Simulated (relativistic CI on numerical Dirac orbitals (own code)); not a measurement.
Energy levels of Cm⁹⁺

These numbers are calculated, not measured: Dirac-Coulomb-Breit CI, orbitals from a KLI potential per configuration, model QED (radiative potential, 1s self-energy scaled to tabulated hydrogen-like ionisation energies), unscaled Slater integrals (own radial code, finite nucleus).

Configurations in the expansion (outside the closed core [Xe] 4f14 5d10 6s2): 5f⁵6p², 5f⁶7s. The list is cut by size and lacks configurations that can hold low levels.

```
No.    Configuration  Term     J  E (cm⁻¹)   %  Landé g
 41  5f⁵(4G°)6p²(1S)   ⁴G°   9/2   50988.7  13    1.070
 42  5f⁵(4G°)6p²(1S)   ⁴G°   7/2   51201.7  21    1.002
 43  5f⁵(4G°)6p²(1S)   ⁴G°   5/2   52120.2  31    0.769
 44  5f⁵(4F°)6p²(1S)   ⁴F°   7/2   52335.7  13    1.160
 45  5f⁵(2I°)6p²(1S)   ²I°  11/2   52709.1  12    1.073
 46  5f⁵(2P°)6p²(3P)   ⁴D°   3/2   54080.8  16    1.429
 47  5f⁵(4D°)6p²(1S)   ⁴D°   7/2   54128.1  17    1.360
 48  5f⁵(4K°)6p²(1S)   ⁴K°  17/2   54528.8  24    1.100
 49  5f⁵(4F°)6p²(1S)   ⁴F°   9/2   54998.7  15    1.078
 50  5f⁵(4G°)6p²(1S)   ⁴G°  11/2   55226.0  21    1.132
 51  5f⁵(4G°)6p²(1S)   ⁴G°   5/2   55680.0  24    0.877
 52  5f⁵(2D°)6p²(3P)   ⁴F°   3/2   55997.8  19    1.070
 53  5f⁵(4G°)6p²(1S)   ⁴G°   9/2   56595.0  15    1.060
 54  5f⁵(4P°)6p²(3P)   ⁶D°   1/2   56707.5  34    1.957
 55  5f⁵(4I°)6p²(1S)   ⁴I°  15/2   56836.9  17    1.087
 56  5f⁵(4K°)6p²(1S)   ⁴K°  15/2   57203.7  18    1.056
 57  5f⁵(4F°)6p²(1S)   ⁴F°   5/2   58088.3  17    1.057
 58  5f⁵(2M°)6p²(3P)   ⁴L°  19/2   58486.2  18    1.068
 59  5f⁵(4I°)6p²(1S)   ⁴I°  11/2   59285.7  20    1.031
 60  5f⁵(4F°)6p²(1S)   ⁴F°   9/2   60144.1  18    1.143
 61  5f⁵(4F°)6p²(1S)   ⁴F°   7/2   61008.2  16    1.157
 62  5f⁵(2N°)6p²(1S)   ²N°  19/2   61064.9  19    1.042
 63  5f⁵(2H°)6p²(1S)   ²H°   9/2   61312.4  15    1.064
 64  5f⁵(4H°)6p²(1S)   ⁴H°  13/2   61642.0  16    1.068
 65  5f⁵(2O°)6p²(1S)   ²O°  21/2   61680.4  20    1.033
 66  5f⁵(4G°)6p²(1S)   ⁴G°  11/2   62893.2  17    1.076
 67  5f⁵(4G°)6p²(1S)   ⁴G°   7/2   63114.6  19    1.128
 68  5f⁵(2F°)6p²(1S)   ²F°   5/2   63670.8  15    1.033
 69  5f⁵(2M°)6p²(1S)   ²M°  17/2   63698.6  21    1.007
 70  5f⁵(4H°)6p²(1S)   ⁴H°  13/2   63908.3  16    1.086
 71  5f⁵(4P°)6p²(1S)   ⁴P°   5/2   64480.1  16    1.458
 72  5f⁵(4I°)6p²(1S)   ⁴I°  15/2   64976.5  16    1.075
 73  5f⁵(4H°)6p²(1S)   ⁴H°   7/2   65096.5  29    0.819
 74           5f⁵6p²   ⁴K°  11/2   65267.4  14    1.052
 75  5f⁵(4F°)6p²(1S)   ⁴F°   3/2   65817.5  19    1.135
 76  5f⁵(2K°)6p²(1S)   ²K°  13/2   66945.6  17    1.027
 77           5f⁵6p²   ⁴D°   1/2   67849.8  26    1.354
 78  5f⁵(2I°)6p²(1S)   ²I°  11/2   67909.7  17    1.026
 79  5f⁵(4G°)6p²(1S)   ⁴G°   9/2   68686.6  17    1.084
 80  5f⁵(4G°)6p²(1S)   ⁴G°   5/2   70442.0  17    1.112
 81           5f⁵6p²   ⁴I°  15/2   70790.4  17    1.073
 82  5f⁵(2D°)6p²(1S)   ²D°   3/2   70993.0  23    1.184
 83  5f⁵(2G°)6p²(1S)   ²G°   7/2   71070.2  21    1.041
 84  5f⁵(4I°)6p²(1S)   ⁴I°  13/2   71303.9  17    1.038
 85  5f⁵(2O°)6p²(1S)   ²O°  23/2   71490.2  32    1.043
 86  5f⁵(4K°)6p²(1S)   ⁴K°  17/2   71569.8  24    1.098
 87  5f⁵(4G°)6p²(1S)   ⁴G°  11/2   71982.6  23    1.125
 88  5f⁵(2H°)6p²(1S)   ²H°   9/2   71993.0  16    1.056
 89  5f⁵(2F°)6p²(1S)   ²F°   7/2   72695.2  17    1.072
 90  5f⁵(4D°)6p²(1S)   ⁴D°   1/2   74286.6  29    1.020
 91  5f⁵(4F°)6p²(1S)   ⁴F°   3/2   74670.6  22    0.992
 92  5f⁵(4K°)6p²(1S)   ⁴K°  13/2   75331.0  18    1.061
 93  5f⁵(4K°)6p²(1S)   ⁴K°  15/2   75522.1  24    1.077
 94  5f⁵(2H°)6p²(3P)   ⁴I°   9/2   75881.1  18    1.010
 95  5f⁵(4H°)6p²(1S)   ⁴H°  13/2   75982.9  18    1.102
 96  5f⁵(4H°)6p²(1S)   ⁴H°  11/2   76149.1  18    1.130
 97  5f⁵(2L°)6p²(1S)   ²L°  17/2   76198.4  25    1.081
 98  5f⁵(2F°)6p²(1S)   ²F°   5/2   76478.3  19    1.099
 99  5f⁵(2I°)6p²(1S)   ²I°  11/2   76585.1  19    1.024
100  5f⁵(2G°)6p²(3P)   ⁴H°   7/2   76703.7  25    0.882
101  5f⁵(2H°)6p²(3P)   ⁴I°   9/2   77751.6  15    1.024
102  5f⁵(4H°)6p²(1S)   ⁴H°   7/2   78038.0  21    0.926
103  5f⁵(2F°)6p²(1S)   ²F°   5/2   78355.1  19    1.054
104  5f⁵(4K°)6p²(1S)   ⁴K°  17/2   79115.5  29    1.121
105  5f⁵(2H°)6p²(1S)   ²H°  11/2   79275.0  16    1.052
106  5f⁵(2M°)6p²(1S)   ²M°  19/2   79371.6  22    1.058
107  5f⁵(4F°)6p²(1S)   ⁴F°   3/2   80099.6  21    1.047
108  5f⁵(2H°)6p²(3P)   ⁴I°   9/2   80169.6  24    0.918
109  5f⁵(2N°)6p²(1S)   ²N°  21/2   80745.8  22    1.026
110  5f⁵(4D°)6p²(1S)   ⁴D°   1/2   80857.5  30    1.086
```

Energies count from the lowest computed level; ° marks odd parity. Percentages are summed over parent terms; the parents shown are those of the largest component, closed shells are left out there.

The mean weight of the leading LS term, summed over parents, in these 70 levels is 20 %, and that of the leading jj configuration (from the same eigenvectors) 57 %, so jj coupling describes them better and the LS labels are nominal.

At this charge energies of transitions that change n are usually good to better than 1 %, and those within a shell (Δn = 0) to a few per cent. Terms inside the open d or f shell come out 10 to 20 % too wide with unscaled integrals. Levels and lines within the n = 5 or 6 shells can be off by up to 10 % or somewhat more, and those that change n by about 2 %, since core polarisation is missing.

LS names give the leading component of a level, which can be under half, so a name can repeat, a term be missing and a line seem to break the LS rules.

The run behind this needed 6 s on one thread (processor not recorded).
